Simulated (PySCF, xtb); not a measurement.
CH6Cl2Si2, SMILES C[Si]([SiH3])(Cl)Cl.

Coordinates come from a TPSSh-D3(BJ)/def2-SVP optimisation.

The numbers are results of C-PCM-B3LYP/def2-SVP (PySCF 2.14.0), not measurements.

The values are the electrostatic part of the solvation free energy, E(continuum) − E(gas) at the gas-phase geometry, in a cavity of scaled van der Waals radii (PySCF's table); cavitation and dispersion terms are not included. In vacuum the orbital gap is 7.60 eV. The dipole moment in vacuum is 2.02 D.

Q: Estimate the values in water (ε = 78.36), chloroform (ε = 4.71), benzene (ε = 2.27). (Estimate from the structure and the level; the computed values follow.)

A: 
| solvent | ε | ΔG(elec) (kcal/mol) | dipole (D) | gap (eV) |
|---|---|---|---|---|
| water | 78.36 | -2.3 | 2.72 | 7.66 |
| chloroform | 4.71 | -1.8 | 2.54 | 7.65 |
| benzene | 2.27 | -1.2 | 2.37 | 7.64 |

For comparison, GFN2-xTB/ALPB(water) (xtb, at the GFN2-xTB geometry, all terms of that model) gives -2.5 kcal/mol.
